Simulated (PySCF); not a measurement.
Orbital picture of CdAt⁻

LC-ωPBE at R = 3.302 Å; Cd def2-SVPD with ECP28, At def2-SVPD with ECP60; scalar-relativistic core potentials (PySCF 2.14). State: ¹Σ⁺ (singlet), closed shell. Only the outer orbitals are listed, counted within each symmetry, core potentials removing the inner ones.

```csv
orbital,occ.,ε (eV),on Cd (%),main shells (%)
8σ,2,-5.51,49,"51 At p, 48 Cd s"
5π,2,-4.13,1,99 At p
5π,2,-4.13,1,99 At p
9σ,2,-3.08,57,"48 Cd s, 42 At p, 9 Cd p"
10σ,0,4.86,48,"88 At p, 54 Cd p"
6π,0,4.87,94,94 Cd p
6π,0,4.87,94,94 Cd p
```

**Question.** Which are the highest filled and the lowest empty level, where do they sit, and how wide is the gap?

**Answer.** Highest filled 9σ at -3.08 eV (in %: 48 Cd s, 42 At p, 9 Cd p); lowest empty 10σ at 4.86 eV (in %: 88 At p, 54 Cd p); the gap at LC-ωPBE is 7.94 eV. An empty level above zero is unbound, and its energy depends on the basis.

```json
{
 "bond order (Mayer)": "0.27",
 "⟨S²⟩": "0.000",
 "charge on Cd (Mulliken, basis-dependent)": "-0.12",
 "charge on Cd (Löwdin, basis-dependent)": "-0.07",
 "dipole moment (positive dipole points towards At; it is taken about the centre of mass and depends on that origin)": "-0.54 D"
}
```

Spin–orbit coupling is left out.
